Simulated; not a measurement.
Coulomb parameter of the 5f shell of the uranium ion U2+ in the model configuration [Rn] 5f2 7p2, as a second difference U = [E(n + 1) + E(n - 1) - 2 E(n)] / (1)^2 with all orbitals relaxed. "Bare": the charge of the atom changes with n. "Screened": the 7p shell takes up the change at fixed total charge, which measures U(5f,5f) + U(7p,7p) - 2 U(5f,7p). All-electron calculation, scalar-relativistic Kohn-Sham, PBEsol, spin-unpolarised, spherical densities, point nucleus. Program: a radial shooting solver on a logarithmic mesh with Libxc functionals.

| case | configuration | E - E(n) (eV) |
|---|---|---|
| start | [Rn] 5f2 7p2 | 0.000 |
| bare +1 | [Rn] 5f3 7p2 | -19.310 |
| bare -1 | [Rn] 5f1 7p2 | 32.370 |
| screened +1 | [Rn] 5f3 7p1 | -10.094 |
| screened -1 | [Rn] 5f1 7p3 | 15.148 |

U(bare) = 13.060 eV, U(screened by 7p) = 5.054 eV, against the Slater integral F0(5f,5f) = 18.423 eV with frozen orbitals.

Timing: 5 timed runs behind this needed 0.19 to 0.2 s of wall time each (median 0.2 s), on one thread (processor not recorded).
